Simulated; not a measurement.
Species: Cn I. Configuration: [Rn] 5f14 6d10 7s2 (a chosen configuration; the ground configuration is not known). Calculated with a radial shooting solver on a logarithmic mesh with Libxc functionals: Dirac Kohn-Sham, BLYP, spin-unpolarised, spherical densities, point nucleus.

Normalised radial functions P(r) = r R(r) (large component), r in bohr:

```
   r/bohr * 5f5/2 (the largest magnitude, 1.29, reaches the edge; | marks zero)
 0.001622                             *
 0.002251                             *
   0.0031                             *
  0.00427                             *
 0.005927                             *
 0.008162                             *
  0.01124                             *
   0.0156                             *
  0.02149                             *
  0.02983                             |*
  0.04108                             |*
  0.05657                             |  *
  0.07853                             |      *
   0.1082                             |           *
   0.1489                             |               *
   0.2068                             |             *
   0.2847                             | *
   0.3921              *              |
   0.5443  *                          |
   0.7496    *                        |
    1.032              *              |
    1.433                       *     |
    1.973                           * |
    2.718                             *
    3.773                             *
    5.195                             *
    7.155                             *
    9.932                             *
```

5f5/2: eigenvalue -74.661 eV, 1 radial node at r = 0.299 bohr, <r> = 0.704 bohr, 90 % of the charge inside 1.06 bohr.

Timing: the run behind this needed 0.28 s of wall time on one thread (processor not recorded).
